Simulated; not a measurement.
Results of a calculation; reference values are marked as such.
Coulomb parameter of the 4f shell of the neodymium ion Nd+ in the model configuration [Xe] 4f3.5 6s1.5, as a second difference U = [E(n + 0.25) + E(n - 0.25) - 2 E(n)] / (0.25)^2 with all orbitals relaxed. "Bare": the charge of the atom changes with n. "Screened": the 6s shell takes up the change at fixed total charge, which measures U(4f,4f) + U(6s,6s) - 2 U(4f,6s). Code: a radial shooting solver on a logarithmic mesh with Libxc functionals. Model: scalar-relativistic Kohn-Sham, r2SCAN, spin-unpolarised, spherical densities, finite nucleus; meta-GGA in the generalised Kohn-Sham scheme; Fermi nuclear charge, rms radius 4.9123 fm. Estimate both.

Answer. U(bare) = 14.422 eV, U(screened by 6s) = 6.134 eV, against the Slater integral F0(4f,4f) = 24.700 eV with frozen orbitals.

Cost: 5 timed runs behind this took 0.13 to 0.14 s of wall time each (median 0.14 s), on one thread (processor not recorded).
